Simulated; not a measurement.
Isolated molecules relaxed with PBE0-D4/def2-TZVP; ΔE leaves out vibrations. CCSD(T)/CBS is the MP2 limit (def2-TZVPP, def2-QZVPP) plus CCSD(T) − MP2 in def2-TZVPP, frozen cores. DFT in def2-TZVPP. B3LYP here is the variant with VWN-RPA as its local correlation; programs differ in this. For Ga outer-core shells are correlated without core-valence functions, which leaves a few kJ/mol of doubt a bond. Scalar relativity is left out up to krypton.

`[CH3][Ga]([Cl])[Cl]` + `CC1=C(F)C1` → `CC1=C(F)C1C` + `[Cl][GaH][Cl]`  (formal exchange of groups at a C–Ga bond)

(1) Is it downhill or uphill in electronic energy at CCSD(T)/CBS, and by how much? (An estimate is asked.)

(2) What do these levels give: PBE-D4, r2SCAN-D4, PBE0-D4, PBE0, B3LYP, HF/def2-TZVPP, SCS-MP2/def2-TZVPP, CCSD/def2-TZVPP, CCSD(T)/def2-TZVPP, MP2/def2-QZVPP, SCS-MP2/def2-QZVPP, CCSD/CBS(def2)? (Estimate.)

Largest T1 diagnostic among the species: 0.011.

Results:

(1) The calculation gave: Uphill: ΔE = +0.41 eV.

(2) The program gave: PBE-D4 0.36, r2SCAN-D4 0.38, PBE0-D4 0.36, PBE0 0.36, B3LYP 0.38, HF/def2-TZVPP 0.33, SCS-MP2/def2-TZVPP 0.38, CCSD/def2-TZVPP 0.38, CCSD(T)/def2-TZVPP 0.38, MP2/def2-QZVPP 0.42, SCS-MP2/def2-QZVPP 0.39, CCSD/CBS(def2) 0.40 eV.

In def2-TZVPP, CCSD(T) changes the Hartree–Fock value by +0.06 eV (the triples alone add +0.00 eV) and MP2 changes it by +0.08 eV.

Wall-clock times of runs on species here (4 to 13 atoms): PBE-D4/def2-TZVPP single point (4 runs), 2 to 3.4 s each; r2SCAN-D4/def2-TZVPP single point (4 runs), 4 to 7 s each; PBE0-D4/def2-TZVP relaxation (4 runs), 16 to 36 s each; CCSD(T)/def2-TZVPP single point (4 runs), 15 s to 6.3 min each. They ran on 2 to 4 threads of Arm Neoverse V1 (where recorded). Some hosts were shared with other jobs. The program was a development build.
